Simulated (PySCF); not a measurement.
The same groups moved round the core (quinoline boryl). Isolated molecules, 0 K electronic values unless said otherwise. One relaxed conformer stands for each flexible species; it need not be the lowest. Strings in code marks are SMILES.

The four lowest singlet excitations (Tamm–Dancoff). Level of theory: M06-2X/def2-TZVP // B3LYP-D3(BJ)/def2-SVP (PySCF 2.14.0). Excitations are Tamm–Dancoff values on a coarser integration grid. The basis has no diffuse functions, so Rydberg states are missing or too high.

```tsv
state	energy (eV)	wavelength (nm)	oscillator strength
S1	4.30	288	0.002
S2	4.50	276	0.084
S3	4.65	267	0.238
S4	5.22	237	0.001
```

### Question
Which member gives these states?
(A) `Bc1ccnc2ccccc12`
(B) `Bc1ccc2ccccc2n1`
(C) `Bc1ccc2cccnc2c1`
(D) `Bc1cccc2ncccc12`

### Answer
D, `Bc1cccc2ncccc12`
